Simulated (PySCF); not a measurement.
**How the electrostatic solvation energy scales with the dielectric constant**

System: C2H8S2Si (SMILES C[Si](C)(S)S), singlet, geometry from GFN2-xTB. Level: PBE0/6-31G in PySCF. Sums are taken with unrounded values, so a last digit can differ.

IEF-PCM at a fixed geometry gives E(solvent) - E(gas) = -7.69 kcal/mol in water (ε = 78.3553). Other solvents: acetonitrile (ε = 35.688), 2-propanol (ε = 19.264), tetrahydrofuran (ε = 7.4257), chloroform (ε = 4.7113).

**Question.** Estimate the other solvents by scaling with f(ε) = (ε - 1)/(2ε + 1) (Onsager, for a dipole).

**Answer.** f = 0.4905 for water; each estimate is -7.69 × f(ε)/0.4905.
| solvent | f(ε) | estimate (kcal/mol) | IEF-PCM run (kcal/mol) |
|---|---|---|---|
| acetonitrile | 0.4793 | -7.51 | -7.48 |
| 2-propanol | 0.4621 | -7.24 | -7.16 |
| tetrahydrofuran | 0.4054 | -6.35 | -6.15 |
| chloroform | 0.3561 | -5.58 | -5.30 |
The scaling leaves out higher multipoles, the cavity's shape and the solute's polarisation. Cavity and dispersion terms are in neither column.
